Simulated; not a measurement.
Species: neutral xenon. Configuration: [Xe]. All-electron calculation, scalar-relativistic Kohn-Sham, BLYP, spin-polarised, spherical densities, finite nucleus; Fermi nuclear charge, rms radius 4.7859 fm. Program: a radial shooting solver on a logarithmic mesh with Libxc functionals.

Unscreened Slater integrals over Kohn-Sham orbitals (hartree). They are taken over the spin-up orbitals.

integral,value
"F0(5p,5p)",0.38977
"F2(5p,5p)",0.20535
"F0(5p,5s)",0.42905
"G1(5p,5s)",0.27702
"F0(5p,4d)",0.49689
"F2(5p,4d)",0.12946
"G1(5p,4d)",0.038143
"G3(5p,4d)",0.035590
"F0(5p,4p)",0.50339
"F2(5p,4p)",0.11187
"G0(5p,4p)",0.020824
"G2(5p,4p)",0.026684
"F0(5s,5s)",0.48503
"F0(5s,4d)",0.59729
"G2(5s,4d)",0.069409
"F0(5s,4p)",0.60795
"G1(5s,4p)",0.041630
"F0(4d,4d)",1.0287
"F2(4d,4d)",0.52125
"F4(4d,4d)",0.34646
"F0(4d,4p)",1.0944
"F2(4d,4p)",0.55752
"G1(4d,4p)",0.70969
"G3(4d,4p)",0.44062
"F0(4p,4p)",1.1747
"F2(4p,4p)",0.61669

Run time: the run behind this took 0.27 s (wall time) on one thread (processor not recorded).
